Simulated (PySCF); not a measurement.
C2H8AlFO, neutral, multiplicity 1. Atoms are numbered in the order given.

```xyz
13

Al     0.2693    -1.2473    -0.1169
H      1.6358    -1.5844     0.6265
H      0.1217    -1.4465    -1.6938
F     -1.1675    -1.4810     0.7566
C      1.3584     1.4631    -0.4890
O      0.2602     0.7217     0.0340
C     -0.9979     1.4031     0.0295
H      1.4779     2.3958     0.0840
H      2.2544     0.8394    -0.3689
H      1.1956     1.6897    -1.5556
H     -1.2877     1.6519    -1.0049
H     -0.9156     2.3194     0.6344
H     -1.7203     0.7082     0.4736
```

The structure is a stationary point at ωB97X-D3(BJ)/def2-SVP. The structure was generated by enumeration; whether it is a known compound was not checked.

All values below come from PBE/pcSseg-1 (PySCF).

GIAO shieldings, no solvent; atoms listed in one row are averaged. δ = σ(ref) − σ: ¹H against TMS (σ = 31.49 ppm); ¹⁹F against CFCl3 (σ = 133.6 ppm); ¹³C against TMS (σ = 182.0 ppm); ¹⁷O against H2O (σ = 334.3 ppm), references at their B3LYP-D3(BJ)/def2-TZVP geometries, non-relativistic.

Computed chemical shifts:
```tsv
nucleus	atoms	count	δ (ppm)
¹H	H2, H3	2	4.39
¹H	H11, H12, H13	3	4.09
¹H	H8, H9, H10	3	3.87
¹⁹F	F4	1	-215.4
¹³C	C7	1	64.4
¹³C	C5	1	62.8
¹⁷O	O6	1	18.2
```
